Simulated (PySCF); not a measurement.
CH$_{4}$N, charge -1, singlet, at the geometry optimised at the base level (a state made from the parent by changing its charge). Base run: HF/cc-pVDZ, frequencies run with PySCF.

Input for PySCF:
```python
from pyscf import gto, scf
from pyscf.hessian import thermo

mol = gto.M(
    atom='''
C    -0.560456    0.155005    0.132234
N     0.721771   -0.307481   -0.247299
H    -0.831594    0.174956    1.238900
H    -1.350095   -0.495984   -0.302119
H    -0.886717    1.197278   -0.193100
H     1.378746    0.346091    0.194005
''',
    basis='cc-pvdz',
    charge=-1,
    spin=0,
    verbose=3,
)

mf = scf.RHF(mol)
mf.kernel()
hess = mf.Hessian().kernel()
freq = thermo.harmonic_analysis(mf.mol, hess)
print('frequencies / cm-1', freq['freq_wavenumber'].round(1))
th = thermo.thermo(mf, freq['freq_au'], 298.15, 101325)
thermo.dump_thermo(mf.mol, th)
```

The base run was repeated with changes; each row names its change, and settings that it needs were set with it.

```
change                                             lowest frequency (cm⁻¹, imaginary negative)  highest frequency (cm⁻¹)  ZPE (kcal/mol)  G - E (kcal/mol)  S (cal/mol/K)  symmetry number
-------------------------------------------------  -------------------------------------------  ------------------------  --------------  ----------------  -------------  ---------------
base                                                                                       437                      3377           30.82             16.67           56.1                1
rotations projected out = off                                                                1                      3377           30.82              7.44           93.1                1
basis, same geometry = def2-TZVP                                                           550                      3319           30.77             16.66           55.8                1
temperature (K) = 600                                                                      437                      3377           30.82             -1.70           65.2                1
temperature (K) = 1000                                                                     437                      3377           30.82            -29.83           75.1                1
geometry = optimised, then displaced by 0.05 Å                                             406                      3663           30.51             16.38           56.2                1
pressure (Pa) = 100                                                                        437                      3377           30.82             12.57           69.9                1
basis, same geometry = STO-3G                                                             -348                      3849           35.19             21.13           55.2                1
geometry = the start, not optimised at this level                                          614                      3224           30.22             16.13           55.7                1
```

Harmonic values, unscaled, for an ideal gas; the base geometry was optimised at the base level, and rows that don't name a geometry use it.
